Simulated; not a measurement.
Reactions of AlH$_{4}$NOSi, SMILES `O[SiH]1[NH][AlH]1`.

Gas-phase electronic energies from the program, PBE0-D4/def2-TZVP geometries. CBS: MP2 limit from def2 TZ/QZ plus the TZ coupled-cluster correction, frozen cores. DFT in def2-TZVPP. B3LYP here is the variant with VWN-RPA as its local correlation; programs differ in this. def2 core potentials past Kr. For Br, In, Se outer-core shells are correlated without core-valence functions, which leaves a few kJ/mol of doubt a bond. Scalar relativity is left out up to krypton. One conformer a species, not always the lowest.

```
                                                                              reaction  CCSD(T)/CBS(def2) (kJ/mol)
                    `O[SiH]1[NH][AlH]1` + `CCC(C)CS` → `O[Si]1(CS)[NH][AlH]1` + `CCCC`                         -38
`O[SiH]1[NH][AlH]1` + `[OH][In]([F])[Br]` → `Br[SiH]1[NH][AlH]1` + `[OH][In]([OH])[F]`                           ?
         `O[SiH]1[NH][AlH]1` + `OP[SiH2][SeH]` → `[SeH][SiH]1[NH][AlH]1` + `O[SiH2]PO`                           0
                      `O[SiH]1[NH][AlH]1` + `COBBr` → `[NH]1[AlH][SiH2]1` + `COB(O)Br`                         -20
```

(1) Fill in the missing values. (Estimate.)

Largest T1 diagnostic: 0.017, for `[OH][In]([OH])[F]`.

## Answers

(1) The program gave: `O[SiH]1[NH][AlH]1` + `[OH][In]([F])[Br]` → `Br[SiH]1[NH][AlH]1` + `[OH][In]([OH])[F]`: +94.6 kJ/mol.

Wall times of runs on species here (5 to 18 atoms): PBE0-D4/def2-TZVPP single point (13 runs), 1.3 to 6 s each on 2 to 4 threads, plus one NVIDIA H100 GPU for 2 of the runs; PBE0-D4/def2-TZVP vibrational analysis (11 runs), 43 s to 3.1 min each on 2 to 4 threads. They ran on various AMD EPYC, Arm Neoverse and Intel Xeon processors (where recorded). Some hosts and some GPUs were shared, and the program was a development build.
